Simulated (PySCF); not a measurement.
# Electron correlation in Cf⁶⁸⁺ (californium, charge +68)

Starting occupation: [Ar] 3d10 4s2. Calculation: PySCF 2.14, in an uncontracted even-tempered set (17 s from 5.8 bohr⁻², ratio 2.6; 15 p from 7.6 bohr⁻², ratio 2.6; 10 d from 7.6 bohr⁻², ratio 2.6; 6 f from 7.8 bohr⁻², ratio 2.8); X2C-1e with screened-nucleus spin-orbit coupling, Gaussian nucleus. Frozen: [Ar]; 12 electrons correlated; the 84 highest virtual spinors left out.

MP2 pair energies summed by pair of shells (mhartree):

```csv
pair,energy,share (%)
3d3/2-3d5/2,-192.46,34.5
3d5/2-3d5/2,-136.33,24.4
4s1/2-4s1/2,-65.96,11.8
3d5/2-4s1/2,-63.52,11.4
3d3/2-3d3/2,-59.11,10.6
3d3/2-4s1/2,-40.40,7.2
```

Total MP2 correlation energy: -557.78 mhartree.

The virtual space was cut to 68 spinors, which keep -538.64 of the -557.78 mhartree of MP2 correlation.

```csv
level,correlation energy (mhartree)
CCSD,-542.97
(T),-0.47
CCSD(T),-543.44
```

Diagnostics: T1 = 6.8e-05, largest double amplitude 0.059.

Q: Is a single reference adequate?

A: Yes: T1 lies below 0.03 and no double amplitude reaches 0.07.

The coupled-cluster values are those of the cut space; adding the MP2 remainder, -19.14 mhartree, estimates the full space.

At this charge the one-electron X2C treatment keeps the bare 1/r₁₂, with no two-electron picture change or Breit term. The effect here is smaller than on the frozen 1s shell.

Of two timed runs behind this, the shorter took 9.2 s of wall time and the longer 2.6 min, on one thread of Arm Neoverse N1. The hosts were shared, so the times are rough. Work shared with other runs, such as the integrals, isn't counted.
